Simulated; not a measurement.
Reactions of CH6FGeN, SMILES `[NH2][GeH2][CH2]F`.

Gas-phase electronic energies from the program, PBE0-D4/def2-TZVP geometries. CCSD(T)/CBS is the MP2 limit (def2-TZVPP, def2-QZVPP) plus CCSD(T) − MP2 in def2-TZVPP, frozen cores. This one scheme is used for every species. Functionals use def2-TZVPP. def2 core potentials past Kr. For Br, Ge, Sn outer-core shells are correlated without core-valence functions, which leaves a few kJ/mol of doubt a bond. Scalar relativity is left out up to krypton. One conformer a species, not always the lowest.

```json
{"reaction": "`[NH2][GeH2][CH2]F` + `N[CH2][GeH3]` → `F[CH2][GeH2][GeH3]` + `NCN`", "CCSD(T)/CBS(def2) (kcal/mol)": "0.8"}
{"reaction": "`[NH2][GeH2][CH2]F` + `N[Si@H](F)N[Si@H](N)F` → `[NH2][GeH2][NH][SiH](N)F` + `N[SiH](F)CF`", "CCSD(T)/CBS(def2) (kcal/mol)": "?"}
{"reaction": "`[NH2][GeH2][CH2]F` + `COCN` → `N[CH2][GeH2][NH2]` + `COCF`", "CCSD(T)/CBS(def2) (kcal/mol)": "?"}
{"reaction": "`[NH2][GeH2][CH2]F` + `NC[SiH3]` → `FCNC[SiH3]` + `[NH2][GeH3]`", "CCSD(T)/CBS(def2) (kcal/mol)": "-1.6"}
{"reaction": "`[NH2][GeH2][CH2]F` + `F[SiH3]` → `[NH2][GeH2][SiH2]F` + fluoromethane", "CCSD(T)/CBS(def2) (kcal/mol)": "-6.7"}
{"reaction": "`[NH2][GeH2][CH2]F` + `[SiH3][SiH2]Br` → `F[CH2][GeH2][Br]` + `N[SiH2][SiH3]`", "CCSD(T)/CBS(def2) (kcal/mol)": "-6.5"}
{"reaction": "`[NH2][GeH2][CH2]F` + `O[SiH]([SiH3])Cl` → `[NH2][GeH2][OH]` + `FC[SiH]([SiH3])Cl`", "CCSD(T)/CBS(def2) (kcal/mol)": "?"}
{"reaction": "`[NH2][GeH2][CH2]F` + `N[SiH2][SnH3]` → `N[SiH2][GeH2][NH2]` + `F[CH2][SnH3]`", "CCSD(T)/CBS(def2) (kcal/mol)": "6.4"}
{"reaction": "`[NH2][GeH2][CH2]F` + `OB(O)S` → `[NH2][GeH2][B](O)O` + `FCS`", "CCSD(T)/CBS(def2) (kcal/mol)": "20.2"}
```

(1) Fill in the missing values. (An estimate is asked.)

Largest T1 diagnostic: 0.013, for `F[CH2][SnH3]`.

Answers

(1) The calculation gave: `[NH2][GeH2][CH2]F` + `N[Si@H](F)N[Si@H](N)F` → `[NH2][GeH2][NH][SiH](N)F` + `N[SiH](F)CF`: +9.4 kcal/mol; `[NH2][GeH2][CH2]F` + `COCN` → `N[CH2][GeH2][NH2]` + `COCF`: -4.3 kcal/mol; `[NH2][GeH2][CH2]F` + `O[SiH]([SiH3])Cl` → `[NH2][GeH2][OH]` + `FC[SiH]([SiH3])Cl`: +13.2 kcal/mol.

Wall-clock times of runs on species here (5 to 14 atoms): PBE0-D4/def2-TZVPP single point (28 runs), 0.55 to 7.5 s each on 2 to 4 threads, plus one NVIDIA H100 GPU for 2 of the runs; CCSD(T)/def2-QZVPP single point (4 runs), 13 to 47 s each on 2 threads, plus one NVIDIA H100 GPU for 2 of the runs; PBE0-D4/def2-TZVP relaxation (28 runs), 2.8 to 74 s each on 2 to 4 threads, plus one NVIDIA H100 GPU for 3 of the runs; PBE0-D4/def2-TZVP vibrational analysis (19 runs), 7.5 s to 6.8 min each on 2 to 4 threads. They ran on various AMD EPYC, Arm Neoverse and Intel Xeon processors (where recorded). Some hosts and some GPUs were shared with other jobs. The program was a development build.
